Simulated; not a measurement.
Species: WO2 (charge 0, triplet). 
Structure (B3LYP-D3(BJ)/def2-TZVP minimum search):
SMILES: [O]=[W]=[O]
```xyz
3

W      0.0977    -0.0895     0.1027
O      0.6599     0.6163    -1.3558
O     -1.5635     0.2113     0.4055
```
Charge 0, spin multiplicity 3.

Quantity: vertical ionisation energy (to the doublet state of charge +1; each state is the SCF solution reached for its spin; the UHF <S^2> is 1.93 for the doublet (pure: 0.75); for the doublet T1 is 0.113), in eV. Correlated levels leave the core frozen; radicals and triplets are spin-unrestricted; no spin-orbit term is included. Frozen are the shells of the preceding noble gas and the d and f shells that filled before the atom's block. In def2 rows, elements after Kr have scalar-relativistic effective core potentials. CBS marks a two-point X^-3 extrapolation of the correlation energy; Hartree-Fock from the larger set. The bracket is a focal-point correction in the basis named.

RI-MP2/CBS(def2-TZVPPD,def2-QZVPPD)+[CCSD(T)-MP2]/def2-TZVPPD gives 8.81 eV.

**Question.** Another calculation gave 8.79 eV. Which level was it?
A) B3LYP/def2-TZVPD
B) SVWN5/def2-TZVPD
C) CAM-B3LYP/def2-TZVPD
D) B2PLYP/def2-TZVPD

**Answer.** A, B3LYP/def2-TZVPD. The others give 8.94 (CAM-B3LYP), 8.48 (B2PLYP), 8.66 (SVWN5) eV.
